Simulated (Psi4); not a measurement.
C₃H₁₁Si₃, charge +1, singlet, at a GFN2-xTB geometry (a state made from the parent by changing its charge), with bond 15-5 at 2.0 times its length. Base run: HF/cc-pVDZ run with Psi4.

Geometry (Å):
```xyz
17

C      1.6222    -0.4592    -0.8434
Si     0.3834    -1.7392    -0.3135
C     -1.3948    -1.2051    -0.3949
Si    -1.7096     0.4227     0.6581
C     -0.4050     1.6818     0.0725
Si     1.4346     1.2000     0.1907
H      1.4841    -0.1957    -1.8922
H      2.6505    -0.8076    -0.7460
H      0.7860    -2.9828     0.3266
H     -1.6861    -0.9795    -1.4210
H     -2.0794    -1.9770    -0.0429
H     -1.4852     0.0387     2.0537
H     -3.0812     0.8420     0.3831
H     -0.6280     1.9641    -0.9578
H     -0.6822     3.5021     1.2355
H      1.8030     0.8517     1.5649
H      2.3286     2.1795    -0.4211
```
Charge +1, spin multiplicity 1.
All else is at Psi4's defaults (density fitting).
Base energy -986.41331 Eh.

Variants of this job, named by their change:

| change | ΔE vs base (mEh) | SCF cycles | basis functions | outcome |
|---|---|---|---|---|
| base | 0.000 | 8 | 151 | converged |
| scf_initial_accelerator = none | 0.000 | 8 | 151 | converged |
| cholesky_tolerance = 1e-3 (with scf_type cd) | 3.180 | 8 | 151 | converged |
| df_basis_scf = cc-pvtz-jkfit | -0.062 | 8 | 151 | converged |
| df_basis_scf = cc-pvqz-jkfit | -0.098 | 8 | 151 | converged |
| d_convergence = 1e-8 | 0.000 | 12 | 151 | converged |
| scf_type = cd | 0.004 | 8 | 151 | converged |
| guess = sapgau | 0.000 | 9 | 151 | converged |
| e_convergence = 1e-8 | 0.000 | 10 | 151 | converged |
| scf_type = dfdirj+link | - | - | 151 | cut at the time limit |
| damping_percentage = 50 | - | - | 151 | not converged |
| d_convergence = 1e-10 | 0.000 | 15 | 151 | converged |
| basis_guess = true | 0.000 | 7 | 151 | converged |
